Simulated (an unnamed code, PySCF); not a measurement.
Al(Me)(OH)2(OH2) (CH7AlO3), SMILES O.[OH][Al]([CH3])[OH] (of its parts, which are bonded in the computed structure), neutral, multiplicity 1. Atoms are numbered in the order given.

```xyz
12

Al     0.0797     0.0340    -0.1341
C      1.5044     1.3168    -0.5041
H      2.1429     0.9861    -1.3414
H      2.1672     1.4663     0.3640
H      1.0974     2.3022    -0.7848
O      0.4071    -1.4086     0.7845
H      1.2476    -1.8620     0.8382
O     -1.3195    -0.0617    -1.1694
H     -1.3384    -0.2217    -2.1118
O     -1.2057     0.5710     1.2815
H     -1.1239    -0.2350     1.8220
H     -1.9997     0.4463     0.7275
```

Geometry optimised at PBE0-D3(BJ)/def2-SVP. The values are those of a single conformer.

Two levels are set side by side: PBE-D3(BJ)/def2-SVP (unnamed code) and PBE0-D3(BJ)/def2-SVP (unnamed code). Each level has its own optimised geometry; the coordinates shown are those of the second. Frequencies come from the Hessian of PySCF at each geometry. Differences are taken from unrounded values.

```csv
quantity,PBE0-D3(BJ)
mean bond length (Å),1.327
bond Al1–C2 (Å),1.952
bond Al1–O6 (Å),1.741
bond Al1–O8 (Å),1.743
bond Al1–O10 (Å),1.986
bond C2–H3 (Å),1.104
bond C2–H4 (Å),1.102
bond C2–H5 (Å),1.102
bond O6–H7 (Å),0.957
bond O8–H9 (Å),0.956
bond O10–H11 (Å),0.974
bond O10–H12 (Å),0.976
highest harmonic wavenumber (cm⁻¹),4011
mean harmonic wavenumber (cm⁻¹),1296
zero-point energy (kcal/mol),55.57
```

Problem. What does PBE-D3(BJ) give, and how far is it from PBE0-D3(BJ)? (The exact figures need the calculation; the answer reports its results.)

Solution. 
```
quantity                            PBE-D3(BJ)  PBE-D3(BJ) minus PBE0-D3(BJ)
----------------------------------  ----------  ----------------------------
mean bond length (Å)                     1.341                         0.015
bond Al1–C2 (Å)                          1.957                         0.005
bond Al1–O6 (Å)                          1.752                         0.011
bond Al1–O8 (Å)                          1.772                         0.029
bond Al1–O10 (Å)                         2.022                         0.036
bond C2–H3 (Å)                           1.111                         0.007
bond C2–H4 (Å)                           1.110                         0.008
bond C2–H5 (Å)                           1.110                         0.008
bond O6–H7 (Å)                           0.969                         0.012
bond O8–H9 (Å)                           0.968                         0.012
bond O10–H11 (Å)                         0.983                         0.009
bond O10–H12 (Å)                         1.001                         0.025
highest harmonic wavenumber (cm⁻¹)        3830                          -181
mean harmonic wavenumber (cm⁻¹)           1254                           -42
zero-point energy (kcal/mol)             53.77                         -1.80
```

GGA bonds tend to be longer and softer than those of functionals with exact exchange. Differences between two approximate levels are no errors against the true value.
